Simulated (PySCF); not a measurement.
Someone meant to run PySCF with M062X/6-31G*, TDA on C2H6Mg, triplet, geometry from GFN2-xTB (such geometries of metal compounds can be far from the true shape) (a higher spin typed on purpose: for a closed-shell molecule this is an excited state).

Input for PySCF:
```python
from pyscf import gto, scf, dft, tdscf

mol = gto.Mole()
mol.atom = '''
    Mg    0.001680   -0.017201   -0.001091
    C     1.772397    0.275322   -1.458076
    H     2.446642   -0.561795   -1.311620
    H     2.234066    1.221102   -1.194400
    H     1.354390    0.291447   -2.459075
    C    -1.774269   -0.256156    1.459292
    H    -2.276271   -1.182485    1.200973
    H    -2.412755    0.608335    1.310449
    H    -1.355000   -0.285195    2.459472
'''
mol.basis = '6-31g*'
mol.charge = 0
mol.spin = 2
mol.verbose = 3
mol.build()

mf = dft.UKS(mol)
mf.xc = 'm062x'
mf.kernel()
td = mf.TDDFT_TDA()
td.nstates = 5
td.kernel()
td.analyze()
```

The log (banner, timings and long lists left out):

```
converged SCF energy = -279.64966071726  <S^2> = 2.0064755  2S+1 = 3.0043139
Traceback (most recent call last):
  File "input.py", line 24, in <module>
  File "site-packages/pyscf/scf/hf.py", line 1813, in __getattr__
AttributeError: 'UKS' object has no attribute 'TDDFT_TDA'
```

Problem. Diagnose this run.

Solution. The class name is misspelt. The run stops with an error: `AttributeError: 'UKS' object has no attribute 'TDDFT_TDA'`. Mend: TDA.
```diff
 mf.kernel()
-td = mf.TDDFT_TDA()
+td = mf.TDA()
 td.nstates = 5
```
The mended run converges to -279.64966 Eh.
